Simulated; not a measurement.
The numbers below are computed, except where a source is named.
Species: Pr0.5+. Configuration: [Xe] 4f1.5 5d1 6s2 (fractional occupations, a model configuration). Level of theory: Dirac Kohn-Sham, PBE, spin-unpolarised, spherical densities, point nucleus; open shells are shared between the two j in proportion to 2j + 1 (a radial shooting solver on a logarithmic mesh with Libxc functionals).

Spin-orbit splittings of the eigenvalues, e(l+1/2) - e(l-1/2), with zeta = 2 splitting/(2l+1) and mean radii in bohr:

\begin{tabular}{lrrrrr}
shell & occ. & splitting (eV) & zeta (eV) & <r> j=l-1/2 & <r> j=l+1/2 \\ \hline
2p & 6 & 482.2 & 321.4 & 0.08606 & 0.09237 \\
3p & 6 & 95.50 & 63.67 & 0.2617 & 0.2740 \\
3d & 10 & 20.57 & 8.228 & 0.2453 & 0.2491 \\
4p & 6 & 20.76 & 13.84 & 0.6377 & 0.6650 \\
4d & 10 & 3.680 & 1.472 & 0.7147 & 0.7243 \\
4f & 1.5 & 0.4168 & 0.1191 & 0.9888 & 0.9982 \\
5p & 6 & 3.135 & 2.090 & 1.633 & 1.713 \\
5d & 1 & 0.2702 & 0.1081 & 2.572 & 2.624 \\
\end{tabular}

The run behind this took 0.18 s of wall time on one thread (processor not recorded).
